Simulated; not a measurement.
Results of a calculation; reference values are marked as such.
Initial-state core-level shifts of the uranium ion U+ when its valence configuration changes from [Rn] 5f3 7s2. Level of theory: scalar-relativistic Kohn-Sham, LDA (Slater exchange, Perdew-Wang correlation), spin-unpolarised, spherical densities, finite nucleus; Fermi nuclear charge, rms radius 5.8571 fm (a radial shooting solver on a logarithmic mesh with Libxc functionals). Shifts are changes of the shell-averaged eigenvalues in eV (positive: less bound); the change of the density at the nucleus, which sets a Mossbauer isomer shift, is in e/bohr^3, on a base of 6.736e+06.

valence,3s,4p,4d,6p,density at nucleus
5f5,+9.488,+9.421,+9.423,+5.826,-501.1
5f2 7s2 7p1,-8.160,-8.062,-8.059,-4.975,+173.2
5f3 7s1 7p1,-1.358,-1.360,-1.359,-1.310,-182.2
5f3 7s1.5 7p0.5,-0.686,-0.687,-0.687,-0.663,-89.4
5f1 7s2 7p2,-17.159,-16.904,-16.896,-10.009,+372.4
5f1 7s1.5 7p2.5,-17.803,-17.547,-17.538,-10.586,+247.1
5f1 6d0.5 7s1.5 7p2,-16.211,-15.970,-15.962,-9.265,+219.6
5f3 6d1 7s1,+1.315,+1.309,+1.310,+1.234,-207.3
5f2 6d1 7s2,-5.174,-5.090,-5.086,-2.300,+118.4

Cost: 10 timed runs behind this took 0.22 to 0.25 s of wall time each (median 0.23 s), on one thread (processor not recorded).
